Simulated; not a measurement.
`F[SiH2][SiH](F)S` + CH₃OH → `CO[SiH](F)S` + `F[SiH3]`  (cleavage of the Si–Si bond)

Isolated molecules relaxed with PBE0-D4/def2-TZVP; ΔE leaves out vibrations. CBS: MP2 limit from def2 TZ/QZ plus the TZ coupled-cluster correction, frozen cores. This one scheme is used for every species. Functionals use def2-TZVPP. HSE06 is defined as in plane-wave codes. Each species was taken in one conformer, which may not be the lowest.

```csv
species,HSE06 energy (Eh)
`F[SiH2][SiH](F)S`,-1178.94095
CH₃OH,-115.63382
`CO[SiH](F)S`,-903.60818
`F[SiH3]`,-391.00771
```

Work out ΔE.

ΔE = (-903.60818) + (-391.00771) − (-1178.94095) − (-115.63382) = -0.04112 Eh = -25.8 kcal/mol. CCSD(T)/CBS gives -30.1 kcal/mol.

Largest T1 diagnostic among the species: 0.012.

From BLYP to BHLYP (50 % exact exchange), in def2-TZVPP and without D4, ΔE moves by −4.5 kcal/mol. In def2-TZVPP, CCSD(T) changes the Hartree–Fock value by +4.6 kcal/mol (the triples alone add +0.6 kcal/mol) and MP2 changes it by +2.9 kcal/mol. Leaving LDA and LC-ωPBE aside and taking each functional with its dispersion term where it has one, the values, not all of them listed here, spread over 8.1 kcal/mol, from BHLYP-D4 to PBE-D4. LDA lies −1.8 kcal/mol from PBE without D4.

Wall-clock times of runs on species here (5 to 10 atoms): PBE-D4/def2-TZVPP single point (4 runs), 0.65 to 2.8 s each; PBE0-D4/def2-TZVP vibrational analysis (4 runs), 7.5 s to 2.4 min each. They ran on 2 to 4 threads of Arm Neoverse V1 or Intel Xeon at 2.8 GHz (where recorded). Some hosts were shared, and the program was a development build.
